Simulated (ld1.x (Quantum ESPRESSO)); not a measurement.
**Pseudopotential generation for B: TM, LDA (PZ), scalar-relativistic.**

* Element: boron (B)
* Generator: ld1.x (Quantum ESPRESSO) 7.5
* Type: norm-conserving Troullier–Martins (Kleinman–Bylander form)
* Functional: LDA (PZ)
* Relativity: scalar-relativistic
* Frozen core: [He]
* Valence charge: 3
* Reference configuration: 2s1 2p0 (charge +2)
* Partial waves: 2s (bound): rc 1.05 bohr; 2p (bound, empty): rc 1.55 bohr
* Local potential: the p channel
* Core correction: a·sin(br)/r model core inside 0.55 bohr

Q: Estimate the cutoffs (Ry, on a coarse ladder) from which the occupation-weighted sum of valence levels, in a spherical-Bessel basis at the reference potential, stays within 10 and 1 mRy of its value at 400 Ry.

A: 21 Ry and 70 Ry. The cutoffs count occupied waves only; the empty 2p level needs 35 Ry at the loose tolerance.

Q: What does a ghost test show?

A: No extra level below or beside the all-electron valence levels (s, p, d, f tested).

Q: Tests: 2s2 2p1; 2s2 2p0; 2s2 2p0.5; 2s2 2p1.3; 2s1 2p2; 2s1 2p1; 2s0 2p3. Which has the largest error in its energy relative to the reference configuration, and how large is it?

A: 2s2 2p1, with +35 meV (all-electron minus pseudo) on -33.63 eV.

The calculation behind this took 0.63 s of wall time on one thread (processor not recorded).
